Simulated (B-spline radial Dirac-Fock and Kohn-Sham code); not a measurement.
## Characteristic X-ray lines: Np⁵⁺

System: the Np⁵⁺ ion in the configuration [Rn] 5f1 6d1 (not the ground configuration).

Input file task.json (cfg lists n, l and occupation; rrms is the nuclear radius in fm):

```json
{"items": [{
  "Z": 93,
  "q": 5,
  "cfg": [[1, 0, 2], [2, 0, 2], [2, 1, 6], [3, 0, 2], [3, 1, 6], [3, 2, 10], [4, 0, 2], [4, 1, 6], [4, 2, 10], [4, 3, 14], [5, 0, 2], [5, 1, 6], [5, 2, 10], [5, 3, 1], [6, 0, 2], [6, 1, 6], [6, 2, 1]],
  "A": 237,
  "rrms": 5.7436,
  "do": ["binding"]
}]}
```

Command: `python xray_run.py task.json out`

Method: multi-electron Dirac-Fock with separately optimised hole states, Breit and Lamb-shift corrections added in first order. Computed with a radial atomic solver. A line energy is the difference of two single-hole energies; the list is a selection of electric-dipole transitions between resolved j subshells. Correlation energy is missing from these numbers.

```
 line  energy (eV)  wavelength (Å)
 Kβ2'     117570.0         0.10546
Kβ2''     117323.9         0.10568
  Kβ1     114219.2         0.10855
  Kβ3     113289.1         0.10944
  Kα1     101053.0         0.12269
  Kα2      97062.3         0.12774
  Lγ4      22218.4         0.55803
  Lγ6      21491.5         0.57690
  Lγ3      21340.3         0.58099
  Lγ2      21094.2         0.58777
  Lγ1      20779.6         0.59666
  Lγ5      20091.1         0.61711
  Lβ3      17989.5         0.68920
  Lβ1      17747.0         0.69862
  Lβ5      17509.8         0.70809
  Lβ7      17266.9         0.71805
  Lβ4      17059.4         0.72678
  Lβ2      16834.0         0.73651
 Lβ15      16788.9         0.73849
  Lβ6      16100.4         0.77007
```
